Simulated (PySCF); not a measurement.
Isomers of C2H10N2Si. Method used: PySCF, PBE0-D3(BJ)/def2-SVP geometry optimisation, gas phase. One conformer each; no zero-point energy, no entropy. No frequencies were run at this level. Point groups hold within 0.08 Å.

Task: Order them by energy at this level, lowest first, and give relative energies in kcal/mol.
A. `[CH3:1][Si:2]([CH3:3])([NH2:4])[NH2:5]` with C1–Si2–N4–H -82° and 61°, C1–Si2–N5–H 179° and 36°
B. `[CH3:1][CH2:2][NH:3][SiH2:4][NH2:5]` with C1–C2–N3–Si4 -92°, C2–N3–Si4–N5 -151°, N3–Si4–N5–H -151° and 61°
C. `[CH3:1][NH:2][SiH2:3][NH:4][CH3:5]` with C1–N2–Si3–N4 147°, N2–Si3–N4–C5 145°
D. `[CH3:1][N:2]([CH3:3])[SiH2:4][NH2:5]` with C1–N2–Si4–N5 148°, N2–Si4–N5–H -63° and 144°

Result: A (0.0), B (24.6), D (31.0), C (34.3).

As drawn, the lowest has an Si–C bond, which the highest lacks.

```
      SMILES      E (Eh)  E rel (kcal/mol)  dipole (D)  point group      A, B, C (MHz)
C[Si](C)(N)N  -480.73818               0.0        0.03           C2   3479, 3358, 3068
  CCN[SiH2]N  -480.69895              24.6        1.05           C1  11940, 1698, 1617
CN(C)[SiH2]N  -480.68881              31.0        1.06           C1   6414, 2653, 2100
  CN[SiH2]NC  -480.68355              34.3        1.33           C2  14225, 1662, 1580
```

Run times: 4 timed runs behind this (PBE0-D3(BJ)/def2-SVP geometry optimisation; inputs of 15 atoms) took 42 to 70 s of wall time each, on one thread of various Arm Neoverse and Intel Xeon processors (where recorded). Some hosts were shared with other jobs, which can slow a run.
